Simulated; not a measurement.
Results of a calculation; reference values are marked as such.
Species: the nobelium ion No3+. Configuration: [Rn] 5f12 7p1 (not the ground configuration).

Code: a radial shooting solver on a logarithmic mesh with Libxc functionals. Model: Dirac Kohn-Sham, BLYP, spin-unpolarised, spherical densities, finite nucleus; open shells fill j = l - 1/2 first; Fermi nuclear charge, rms radius 5.9 fm (estimated from 0.836 A^(1/3) + 0.57 fm).

Energy parts (eV):
total: -1000258.26
kinetic: 1306508.35
electron-nucleus: -2654632.23
Hartree: 363736.12
exchange-correlation: -15870.50

Orbitals (lengths in bohr, moments of r in powers of bohr; <r^-3> diverges for s and p1/2):
orbital  occ.  eigenvalue (eV)      <r>  <r^-3>       <r^4>
1s1/2       2        -149518.9  0.01162       -   1.108e-07
2s1/2       2        -29118.64  0.04784       -  0.00001418
2p1/2       2        -28233.74  0.03804       -   7.779e-06
2p3/2       4        -21746.42  0.04974   51770  0.00001798
3s1/2       2        -7610.011   0.1253       -   0.0005041
3p1/2       2        -7192.844   0.1168       -   0.0004170
3p3/2       4        -5658.357   0.1377   13450   0.0007647
3d3/2       4        -5002.271   0.1180    2419   0.0004707
3d5/2       6        -4712.185   0.1240    1739   0.0005550
4s1/2       2        -2076.212   0.2700       -    0.009742
4p1/2       2        -1879.782   0.2665       -    0.009625
4p3/2       4        -1459.497   0.3060    3756     0.01641
4d3/2       4        -1150.012   0.2991   648.5     0.01623
4d5/2       6        -1076.302   0.3103   451.7     0.01863
4f5/2       6        -668.4585   0.2921   118.3     0.01689
4f7/2       8        -647.7376   0.2974   109.0     0.01803
5s1/2       2        -510.3840   0.5459       -      0.1552
5p1/2       2        -427.8861   0.5606       -      0.1770
5p3/2       4        -316.8418   0.6427   985.9      0.3058
5d3/2       4        -196.0630   0.6981   147.4      0.4573
5d5/2       6        -179.6828   0.7255   100.5      0.5349
6s1/2       2        -100.4899    1.183       -       3.485
6p1/2       2         -74.8302    1.299       -       5.251
6p3/2       4         -56.1617    1.542   155.5       10.47
5f5/2       6         -45.5527   0.9674   15.45       2.404
5f7/2       6         -42.9741   0.9949   13.83       2.732
7p1/2       1         -21.9702    3.173       -       176.5
7p3/2       0         -18.9281    3.618   27.59       294.0

The highest occupied level is 7p1/2 at -21.970 eV. The electron density at the nucleus is 1.45e+07 e/bohr^3. Summed over all electrons, <r^2> = 55.22 bohr^2, which gives a Langevin (diamagnetic) susceptibility term of -43.7 x 10^-6 cm^3/mol.

The calculation behind this took 0.27 s (wall time) on one thread (processor not recorded).
